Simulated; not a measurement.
Values are calculated unless marked as measured or tabulated.
Db4+, configuration [Hg] 5f14 6p5 6d1 7d1 (not the ground configuration).

Level of theory: scalar-relativistic Kohn-Sham, SCAN, spin-unpolarised, spherical densities, finite nucleus; meta-GGA in the generalised Kohn-Sham scheme; Fermi nuclear charge, rms radius 5.96 fm (estimated from 0.836 A^(1/3) + 0.57 fm) (a radial shooting solver on a logarithmic mesh with Libxc functionals).

Energy parts (eV):
| part | energy |
|---|---|
| total | -1073457.45 |
| kinetic | 1351234.84 |
| electron-nucleus | -2793801.35 |
| Hartree | 385514.67 |
| exchange-correlation | -16405.61 |

Orbitals (lengths in bohr, moments of r in powers of bohr; r(max) is where P^2 peaks):
orbital,occ.,eigenvalue (eV),<r>,<r^4>,r(max)
1s,2,-161838.6,0.01105,9.320e-08,0.006211
2s,2,-32022.99,0.04632,0.00001184,0.03877
2p,6,-25103.13,0.04520,0.00001276,0.03475
3s,2,-8471.511,0.1202,0.0004171,0.1110
3p,6,-6600.091,0.1278,0.0005655,0.1174
3d,10,-5299.054,0.1174,0.0004490,0.09695
4s,2,-2368.377,0.2571,0.007925,0.2463
4p,6,-1759.666,0.2832,0.01199,0.2699
4d,10,-1261.468,0.2926,0.01468,0.2725
4f,14,-775.6404,0.2807,0.01417,0.2318
5s,2,-605.7676,0.5165,0.1233,0.4965
5p,6,-408.4860,0.5890,0.2135,0.5611
5d,10,-232.9955,0.6728,0.3908,0.6204
6s,2,-131.5696,1.107,2.640,1.024
6p,5,-83.9617,1.369,6.268,1.238
5f,14,-72.4698,0.8823,1.531,0.7190
6d,1,-44.2644,1.847,22.35,1.615
7d,1,-20.0925,4.110,475.1,3.953

The highest occupied level is 7d at -20.093 eV. The density falls to 0.001 e/bohr^3 at r = 4.75 bohr.

Cost: the run behind this needed 0.22 s of wall time on one thread (processor not recorded).
